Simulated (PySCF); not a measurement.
One molecule, a ladder of functionals, a line

Molecule: `B[NH][GeH3]`, BGeH₆N.

Geometry:
```tsv
atom	x (Å)	y (Å)	z (Å)
B1	1.573	-0.047	-0.261
N2	0.455	0.072	0.566
Ge3	-1.324	0.002	0.040
H4	1.417	-0.218	-1.451
H5	2.683	0.022	0.220
H6	0.621	0.214	1.559
H7	-2.045	-1.077	0.869
H8	-1.323	-0.343	-1.453
H9	-1.990	1.367	0.299
```

GIAO shieldings (ppm, equivalent atoms averaged) in PySCF on the PBE0-D3(BJ)/def2-SVP geometry, basis pcSseg-2, gas phase, non-relativistic:

```csv
functional,exact exchange (%),σ(B1),σ(N2),σ(Ge3)
BLYP,0,48.1,123.6,1377.4
BP86,0,50.3,128.9,1388.7
PBE,0,49.2,128.0,1399.3
PBE0,25,54.1,140.8,1457.8
mPW1PW91,25,54.3,140.7,1451.7
BHandHLYP,50,57.8,147.9,1495.2
HF,100,69.7,169.5,1609.6
```

Question: Fit each shielding as a line in the percentage of exact exchange.

Answer: σ(B1) = 49.1 + 0.20 x (rms 0.8 ppm); σ(N2) = 127.8 + 0.42 x (rms 2.1 ppm); σ(Ge3) = 1391.6 + 2.19 x (rms 8.1 ppm). The functionals also differ in their semilocal parts, which the line can't hold; Hartree–Fock has no correlation at all.

Question: What does the line predict for B3LYP (20 %), and what does the run give?

Answer: σ(B1): 53.1 predicted, 51.8 computed; σ(N2): 136.2 predicted, 133.9 computed; σ(Ge3): 1435.4 predicted, 1424.6 computed ppm.

Run times: 8 timed runs behind this (inputs of 9 atoms) took 9.1 to 21 s of wall time each (median 16 s), on one thread of Arm Neoverse V2. Among them: HF/pcSseg-2 NMR shielding, 9.1 s; PBE0/pcSseg-2 NMR shielding, 16 s; PBE/pcSseg-2 NMR shielding, 20 s; BLYP/pcSseg-2 NMR shielding, 21 s. Each time covers all that its run computed. The hosts were shared with other jobs.
